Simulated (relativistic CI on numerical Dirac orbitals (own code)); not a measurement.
**Electric-dipole lines of Cn111+**

Method of calculation: Dirac equation for one electron, model QED (radiative potential, 1s self-energy scaled to tabulated hydrogen-like ionisation energies) (own radial code, finite nucleus).

CI space: 1s, 2s, 2p, 3s, 3p, 3d, 4s, 4p, 4d, 4f, 5s, 5p, 5d, 5f, 5g, 6s, 6p, 6d. Levels of other configurations are missing.

```tsv
λ vac (Å)	Lower	Upper	A (s⁻¹)	gf	Branching (%)
0.3342	2p ²P°1/2 [2]	3d ²D3/2 [7]	1.09e+16	7.30e-01	79.3
0.4909	2p ²P°3/2 [4]	3d ²D5/2 [9]	9.86e+15	2.14e+00	92.3
1.0118	2s ²S1/2 [3]	2p ²P°3/2 [4]	9.67e+14	5.93e-01	1.2
1.3496	3d ²D3/2 [7]	4f ²F°5/2 [14]	2.19e+15	3.59e+00	88.8
1.3506	3p ²P°3/2 [8]	4d ²D5/2 [15]	1.08e+15	1.76e+00	22.7
1.4507	3d ²D5/2 [9]	4f ²F°7/2 [16]	2.15e+15	5.43e+00	94.7
2.8991	4d ²D3/2 [12]	5f ²F°5/2 [21]	3.87e+14	2.92e+00	29.5
2.9008	4p ²P°3/2 [13]	5d ²D5/2 [22]	2.16e+14	1.64e+00	8.7
3.0861	4f ²F°5/2 [14]	5g ²G7/2 [23]	6.69e+14	7.64e+00	93.2
3.0869	4d ²D5/2 [15]	5f ²F°7/2 [24]	4.06e+14	4.64e+00	33.9
3.1730	4f ²F°7/2 [16]	5g ²G9/2 [25]	6.67e+14	1.01e+01	96.6
3.2986	3p ²P°1/2 [5]	3d ²D3/2 [7]	1.25e+14	8.17e-01	0.9
3.3927	3s ²S1/2 [6]	3p ²P°3/2 [8]	1.61e+14	1.11e+00	0.6
5.3465	5p ²P°3/2 [20]	6d ²D5/2 [30]	6.26e+13	1.61e+00	4.3
8.0042	4p ²P°1/2 [10]	4d ²D3/2 [12]	3.75e+13	1.44e+00	0.6
8.2268	4s ²S1/2 [11]	4p ²P°3/2 [13]	3.90e+13	1.58e+00	0.3
15.981	5p ²P°1/2 [17]	5d ²D3/2 [19]	1.29e+13	1.98e+00	0.4
16.418	5s ²S1/2 [18]	5p ²P°3/2 [20]	1.26e+13	2.03e+00	0.2
28.113	6p ²P°1/2 [26]	6d ²D3/2 [28]	5.23e+12	2.48e+00	0.3
28.872	6s ²S1/2 [27]	6p ²P°3/2 [29]	4.94e+12	2.47e+00	0.1
```

Terms are leading LS components. Brackets give the number of a level in order of energy, since labels repeat. The list gives strong lines, with weight on those to low levels, without lines whose two gauges differ by over a factor of 2.5. Levels whose partners in the same complex of configurations lie outside the list can be far off, and so can their lines. Rates are taken at the computed energies, electric ones in the length gauge.

Timing: a run of the calculation behind this took 0.98 s of wall time on one thread (processor not recorded).
